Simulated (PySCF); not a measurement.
## Electric field gradients and quadrupole coupling constants

C7H12O2Si.
Cartesian coordinates in Å at the GFN2-xTB level; atoms count from 1:
```
atom  x, y, z in Å
C1     2.8669    0.1199    1.2041
C2     1.6637    0.5434    0.3702
C3     0.7007   -0.6214    0.1392
C4    -0.5138   -0.2397   -0.7030
Si5   -1.5927   -1.7570   -1.1684
C6    -1.4009    0.7851   -0.0253
C7    -1.4747    0.9074    1.2726
O8    -1.5533    1.0362    2.4224
C9    -2.2175    1.6210   -0.8932
O10   -2.2214    1.5307   -2.0968
H11    3.4165   -0.6758    0.7058
H12    3.5407    0.9595    1.3566
H13    2.5461   -0.2445    2.1777
H14    2.0055    0.9224   -0.5960
H15    1.1425    1.3581    0.8788
H16    0.3710   -1.0168    1.1040
H17    1.2397   -1.4216   -0.3742
H18   -0.1678    0.2335   -1.6273
H19   -2.7399   -1.3302   -1.9578
H20   -0.7426   -2.6881   -1.9109
H21   -2.0372   -2.3668    0.0890
H22   -2.8418    2.3640   -0.3683
```

Field gradients from the PBE0/pcSseg-1 density (PySCF, non-relativistic), principal values in atomic units, ordered |Vxx| ≤ |Vyy| ≤ |Vzz|:

| atom | Vxx | Vyy | Vzz |
| --- | --- | --- | --- |
| O8 | 0.2569 | 0.7162 | -0.9731 |
| O10 | 0.5809 | 1.2585 | -1.8394 |

**Question.** Find the asymmetry η = (Vxx − Vyy)/Vzz and the couplings χ = eQV/h (234.96 MHz × Q in barn × V in au), with Q(17O) = −0.0256 b.

**Answer.** 
| atom | environment | nucleus | η | χzz (MHz) | χxx (MHz) | χyy (MHz) |
| --- | --- | --- | --- | --- | --- | --- |
| O8 | oxygen bonded to C | 17O | 0.47 | 5.85 | -1.55 | -4.31 |
| O10 | aldehyde oxygen | 17O | 0.37 | 11.06 | -3.49 | -7.57 |

**Question.** What is Vzz at O8 in SI units (1 au = 9.71736 × 10²¹ V/m²)?

**Answer.** -0.9731 au = -9.456 × 10²¹ V/m².

**Question.** And the gradient at the other heavy atoms, for which no coupling is worked out here?

**Answer.** 
| atom | environment | Vzz (au) | η |
| --- | --- | --- | --- |
| C1 | methyl carbon | 0.053 | 0.06 |
| C2 | chain CH2 carbon | -0.053 | 0.79 |
| C3 | chain CH2 carbon | 0.064 | 0.69 |
| C4 | sp3 carbon bound to silicon | 0.212 | 0.47 |
| Si5 | SiH3 silicon | 0.193 | 0.56 |
| C6 | outer carbon of cumulated double bonds | 0.150 | 0.49 |
| C7 | central carbon of a ketene | -0.543 | 0.94 |
| C9 | aldehyde carbon | 0.465 | 0.23 |

**Question.** What couplings would deuterons (Q(2H) = 0.00286 b) have in place of the hydrogens, at this geometry?

**Answer.** 
```tsv
atom	bonded to	bond length (Å)	Vzz (au)	η	χzz (kHz)
H11	C1	1.088	0.3144	0.02	211
H12	C1	1.087	0.3162	0.02	212
H13	C1	1.088	0.3141	0.02	211
H14	C2	1.093	0.3021	0.02	203
H15	C2	1.093	0.3023	0.03	203
H16	C3	1.094	0.2986	0.02	201
H17	C3	1.093	0.3005	0.03	202
H18	C4	1.095	0.2948	0.05	198
H19	Si5	1.456	0.1670	0.02	112
H20	Si5	1.463	0.1634	0.01	110
H21	Si5	1.467	0.1611	0.02	108
H22	C9	1.103	0.2753	0.06	185
```

The structure is a single GFN2-xTB conformer in the gas phase; no vibrational or solvent corrections. GFN2-xTB bond lengths can be off by several hundredths of an ångström, more for odd bonds, and the gradients follow them. With a basis this small, the couplings can be 20 % off.

Run time: the PBE0/pcSseg-1 NMR shielding run behind this (22 atoms in its input) took 78 s of wall time on one thread of Intel Xeon Platinum 8259CL, with a peak memory of 1.1 GiB. The host was shared, so the time is rough.
